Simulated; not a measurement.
SiB8. The state is a singlet with charge 0. Geometry B3LYP-D4/def2-SVP, basis def2-TZVP.

```csv
atom,x (Å),y (Å),z (Å)
Si1,-1.538,-1.779,-0.558
B2,-0.133,-1.171,-1.635
B3,1.472,1.173,0.815
B4,1.266,-0.610,-1.355
B5,0.156,0.084,0.108
B6,-1.992,-0.160,0.267
B7,0.102,1.345,1.497
B8,1.947,0.342,-0.391
B9,-1.281,0.775,1.252
```

| run | HOMO (eV) | LUMO (eV) |
| --- | --- | --- |
| A | -6.38 | -4.23 |
| B | -5.78 | -4.84 |
| C | -8.15 | -2.42 |
| D | -6.01 | -4.59 |
| E | -5.68 | -4.88 |

HSE06 is defined as in plane-wave codes, on full-range PBE exchange. Another isomer (singlet) lies 0.77 eV lower at PBE0-D4/def2-TZVP; other spin states weren't run for this one.

Task: The runs used HSE06, PBE, PBE0, r2SCAN, ωB97X-V. Estimate which is which.

Result: A PBE0 (25 % exact exchange); B r2SCAN (0 % exact exchange); C ωB97X-V (range-separated); D HSE06 (range-separated); E PBE (0 % exact exchange). Exact exchange lowers occupied and raises empty levels; among semilocal functionals meta-GGAs tend to open the gap a little, and such runs are hard to tell apart. The gap grows from 0.79 eV (PBE) to 5.73 eV (ωB97X-V). The restricted singlet is unstable towards broken spin symmetry in Hartree–Fock (as tested in another run); at PBE0-D4/def2-TZVP, r2SCAN-D4/def2-TZVP, ωB97X-V/def2-TZVP, HSE06-D4/def2-TZVP and others this wasn't settled.

Time and hardware: 5 timed runs behind this (inputs of 9 atoms) needed 3.8 to 12 s of wall time each (median 4.9 s), on 4 threads of Intel Xeon Platinum 8223CL. Of these: r2SCAN-D4/def2-TZVP single point, 4.9 s; PBE0-D4/def2-TZVP single point, 6 s; wB97X-V/def2-TZVP single point, 12 s. The times give a sense of scale, and aren't a controlled comparison. The hosts were shared, and the program was a development build.
